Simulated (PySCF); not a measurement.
Isomers of C5H5FO.

All values: PBE0/pcSseg-1 (PySCF) at GFN2-xTB geometries, gas phase, one conformer each.

(1) Rank by HOMO–LUMO gap, lowest first.
A. `[CH2:1]=[CH:2][C:3](=[O:4])/[CH:5]=[CH:6]\[F:7]` with C1–C2–C3–O4 0°, C2–C3–C5–C6 0°
B. `[O:1]=[CH:2][C:3]#[C:4][CH2:5][CH2:6][F:7]` with C4–C5–C6–F7 72°
C. `[CH2:1]=[C:2]([CH3:3])[C:4]([F:5])=[C:6]=[O:7]` with C1–C2–C4–F5 0°
D. `[CH2:1]=[CH:2]/[CH:3]=[CH:4]\[C:5](=[O:6])[F:7]` with C1–C2–C3–C4 180°, C3–C4–C5–O6 0°

(2) Rank by LUMO energy, highest first.
A. `[CH2:1]=[CH:2]/[C:3]([CH:4]=[O:5])=[CH:6]/[F:7]` with C1–C2–C3–C4 0°, C2–C3–C4–O5 0°
B. `[CH2:1]=[CH:2][C:3](=[O:4])/[CH:5]=[CH:6]\[F:7]` with C1–C2–C3–O4 0°, C2–C3–C5–C6 0°
C. `[O:1]=[CH:2][C:3]#[C:4][CH2:5][CH2:6][F:7]` with C4–C5–C6–F7 72°
D. `[CH2:1]=[CH:2]/[CH:3]=[CH:4]\[C:5](=[O:6])[F:7]` with C1–C2–C3–C4 180°, C3–C4–C5–O6 0°

(3) Rank by HOMO energy, highest first.
A. `[CH2:1]=[CH:2]/[C:3]([CH:4]=[O:5])=[CH:6]/[F:7]` with C1–C2–C3–C4 0°, C2–C3–C4–O5 0°
B. `[CH2:1]=[CH:2][C:3](=[O:4])/[CH:5]=[CH:6]\[F:7]` with C1–C2–C3–O4 0°, C2–C3–C5–C6 0°
C. `[CH2:1]=[C:2]([CH3:3])[C:4]([F:5])=[C:6]=[O:7]` with C1–C2–C4–F5 0°
D. `[O:1]=[CH:2][C:3]#[C:4][CH2:5][CH2:6][F:7]` with C4–C5–C6–F7 72°

## Answers

(1) C (4.23 eV), D (5.18 eV), A (5.44 eV), B (6.05 eV).

(2) C (-1.86 eV), A (-1.98 eV), B (-2.18 eV), D (-2.53 eV).

(3) C (-6.44 eV), A (-7.23 eV), B (-7.62 eV), D (-7.90 eV).

All values together:

| SMILES | μ (D) | HOMO (eV) | LUMO (eV) | lowest IAO charge (e) | highest IAO charge (e) | lowest Hirshfeld charge (e) | highest Hirshfeld charge (e) |
| --- | --- | --- | --- | --- | --- | --- | --- |
| O=CC#CCCF | 4.15 | -7.90 | -1.86 | -0.366 (O) | +0.243 (C) | -0.216 (O) | +0.128 (C) |
| C=C/C=C\C(=O)F | 3.98 | -7.71 | -2.53 | -0.399 (O) | +0.595 (C) | -0.219 (O) | +0.225 (C) |
| C=CC(=C)C(=O)F | 3.22 | -7.55 | -2.21 | -0.377 (O) | +0.604 (C) | -0.199 (O) | +0.238 (C) |
| C=CC(=O)/C=C\F | 2.34 | -7.62 | -2.18 | -0.424 (O) | +0.359 (C) | -0.233 (O) | +0.143 (C) |
| C=C/C(C=O)=C/F | 2.98 | -7.23 | -1.98 | -0.385 (O) | +0.248 (C) | -0.201 (O) | +0.120 (C) |
| C=C(C)C(F)=C=O | 1.52 | -6.44 | -2.21 | -0.432 (C) | +0.398 (C) | -0.125 (O) | +0.192 (C) |

Conformers: `[O:1]=[CH:2][C:3]#[C:4][CH2:5][CH2:6][F:7]` with C4–C5–C6–F7 72°; `[CH2:1]=[CH:2]/[CH:3]=[CH:4]\[C:5](=[O:6])[F:7]` with C1–C2–C3–C4 180°, C3–C4–C5–O6 0°; `[CH2:1]=[CH:2][C:3](=[CH2:4])[C:5](=[O:6])[F:7]` with C1–C2–C3–C4 180°, C2–C3–C5–O6 0°; `[CH2:1]=[CH:2][C:3](=[O:4])/[CH:5]=[CH:6]\[F:7]` with C1–C2–C3–O4 0°, C2–C3–C5–C6 0°; `[CH2:1]=[CH:2]/[C:3]([CH:4]=[O:5])=[CH:6]/[F:7]` with C1–C2–C3–C4 0°, C2–C3–C4–O5 0°; `[CH2:1]=[C:2]([CH3:3])[C:4]([F:5])=[C:6]=[O:7]` with C1–C2–C4–F5 0°.

Cost: 6 timed runs behind this (PBE0/pcSseg-1 NMR shielding; inputs of 12 atoms) needed 10 to 41 s of wall time each (median 23 s), on one thread of Arm Neoverse V2 (where recorded). Some hosts were shared with other jobs, which can slow a run.
